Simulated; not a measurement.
Calculated with an electronic-structure code (gas phase, PBE0-D4/def2-TZVP geometries, no zero-point term in ΔE). CCSD(T)/CBS adds triple-zeta CCSD(T) − MP2 to the extrapolated MP2 energy (def2 sets, frozen cores). For Br outer-core shells are correlated without core-valence functions, which leaves a few kJ/mol of doubt a bond. Scalar relativity is left out up to krypton. Each species was taken in one conformer, which may not be the lowest.

Reaction (redistribution): `F[C@H]1C[Si@@H]1Br` + `[SiH3][CH2][AlH][Cl]` → `F[C@H]1C[Si@@H]1Cl` + `[SiH3][CH2][AlH][Br]`

`F[C@H]1C[Si@@H]1Br`:

```xyz
9

F     0.349    0.322    2.063
C    -0.317   -0.019    0.916
C    -0.145    0.934   -0.277
Si    0.498   -0.771   -0.566
Br   -0.605   -2.230   -1.792
H    -1.348   -0.291    1.131
H     0.654    1.661   -0.139
H    -1.041    1.367   -0.708
H     1.956   -0.972   -0.628
```

`[SiH3][CH2][AlH][Cl]`:

Z-matrix (Å, degrees):
```
Si
C 1 1.869
H 1 1.488 2 110.2
H 1 1.488 2 112.2 3 121.1
H 1 1.491 2 110.0 3 -118.7
Al 2 1.935 1 114.0 3 62.8
H 2 1.096 1 108.3 3 -175.7
H 2 1.096 1 107.9 3 -58.7
Cl 6 2.101 2 118.0 1 -83.0
H 6 1.577 2 124.7 1 96.3
```

`F[C@H]1C[Si@@H]1Cl`:

Cartesian coordinates in Å:
```
F -1.163 -1.591 0.747
C -0.296 -0.530 0.747
C 0.746 -0.501 -0.385
Si -0.423 0.921 -0.389
Cl 0.134 2.768 0.272
H 0.119 -0.369 1.740
H 0.534 -1.212 -1.182
H 1.794 -0.483 -0.104
H -1.445 0.998 -1.447
```

`[SiH3][CH2][AlH][Br]`:

Cartesian coordinates in Å:
```
Si 1.325 -0.193 -0.604
C 0.060 0.656 0.481
Al -1.730 -0.055 0.297
Br -2.244 -1.936 1.442
H 0.892 -0.141 -2.029
H 2.665 0.446 -0.508
H 1.453 -1.624 -0.219
H 0.048 1.723 0.229
H 0.386 0.552 1.522
H -2.855 0.571 -0.613
```

```
               species  CCSD(T)/CBS(def2) energy (Eh)
  `F[C@H]1C[Si@@H]1Br`                    -3040.69075
`[SiH3][CH2][AlH][Cl]`                    -1032.60790
  `F[C@H]1C[Si@@H]1Cl`                     -927.15240
`[SiH3][CH2][AlH][Br]`                    -3146.14648
```

(1) Work out ΔE.

Largest T1 diagnostic among the species: 0.011.

Answers

(1) ΔE = (-927.15240) + (-3146.14648) − (-3040.69075) − (-1032.60790) = -0.00023 Eh = -0.1 kcal/mol.

Wall-clock times of runs on species here (9 to 10 atoms): PBE0-D4/def2-TZVP relaxation (4 runs), 17 s to 1.9 min each on 2 to 4 threads; PBE0-D4/def2-TZVP vibrational analysis, 5.2 min on 2 threads. They ran on various Arm Neoverse and Intel Xeon processors. The hosts were shared, so the times are rough. The program was a development build.
